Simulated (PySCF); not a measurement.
Ga2(mu-NMe2)2(Me)4, C8H24Ga2N2, singlet (GFN2-xTB optimised geometry):

```
36

Ga     1.207    -0.320    -2.060
Ga    -0.974    -0.077     0.000
N     -0.816    -0.775    -1.950
C     -1.649    -0.067    -2.915
C     -1.072    -2.207    -2.053
H     -1.424    -0.393    -3.940
H     -2.715    -0.249    -2.721
H     -1.459     1.004    -2.840
H     -2.126    -2.434    -1.839
H     -0.834    -2.578    -3.059
H     -0.449    -2.739    -1.330
C      1.465     1.485    -2.961
H      0.802     2.269    -2.586
H      1.298     1.400    -4.039
H      2.494     1.834    -2.828
C      2.316    -1.950    -2.567
H      3.379    -1.736    -2.421
H      2.187    -2.170    -3.631
H      2.082    -2.861    -2.010
N      1.103    -0.077     0.000
C      1.709     1.154     0.496
C      1.662    -1.213     0.725
H      1.506     1.287     1.568
H      2.798     1.143     0.348
H      1.292     2.005    -0.046
H      1.209    -2.136     0.355
H      2.749    -1.275     0.581
H      1.457    -1.130     1.802
C     -1.669     1.834     0.000
H     -1.546     2.284     0.990
H     -2.740     1.850    -0.223
H     -1.173     2.488    -0.722
C     -1.723    -1.501     1.247
H     -1.606    -1.182     2.287
H     -1.266    -2.488     1.151
H     -2.798    -1.615     1.077
```

Method: PySCF with PBE0/def2-SVP.

### Question
What are the frontier orbital energies and the dipole moment?

### Answer
HOMO-2 -7.19 eV, HOMO-1 -7.16 eV, HOMO -6.70 eV, LUMO 0.93 eV, LUMO+1 1.03 eV; dipole moment 0.55 D.

On the same geometry PBE/def2-SVP in PySCF 2.14.0 gives HOMO-2 -5.93 eV, HOMO-1 -5.82 eV, HOMO -5.43 eV, LUMO 0.12 eV, LUMO+1 0.22 eV; dipole moment 0.53 D.

Meta-Löwdin charges at PBE0/def2-SVP: Ga1 0.55, Ga2 0.55, N3 -0.32, C4 -0.18, C5 -0.18, H6 0.09, H7 0.09, H8 0.11, H9 0.09, H10 0.09, H11 0.10, C12 -0.52, H13 0.10, H14 0.10, H15 0.10, C16 -0.52, H17 0.10, H18 0.10, H19 0.10, N20 -0.32, C21 -0.18, C22 -0.18, H23 0.09, H24 0.09, H25 0.11, H26 0.10, H27 0.09, H28 0.09, C29 -0.52, H30 0.10, H31 0.10, H32 0.10, C33 -0.52, H34 0.10, H35 0.10, H36 0.10.
